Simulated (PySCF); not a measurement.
All values below come from TPSSh-D3(BJ)/def2-TZVP // r2SCAN-D4/def2-SVP (PySCF). All species are isolated molecules in the gas phase. One relaxed conformer stands for a flexible species; it need not be the lowest. 

Reference species: [Hf(F)4] (neutral, multiplicity 1).

```
Quantity               Result
-------------------  --------
LUMO                 -1.13 eV
HOMO–LUMO gap         9.89 eV
coordination number         4
```

After one change: the LUMO goes up by 0.93 eV; the HOMO–LUMO gap falls by 3.07 eV; the coordination number stays essentially unchanged.

Name the change that produced these shifts. The new species is one of these.
A. [Hf(F)3(OCH3)]
B. [Hf(F)2(OCH3)2]
C. [Hf(F)(OCH3)3]

C, [Hf(F)(OCH3)3]
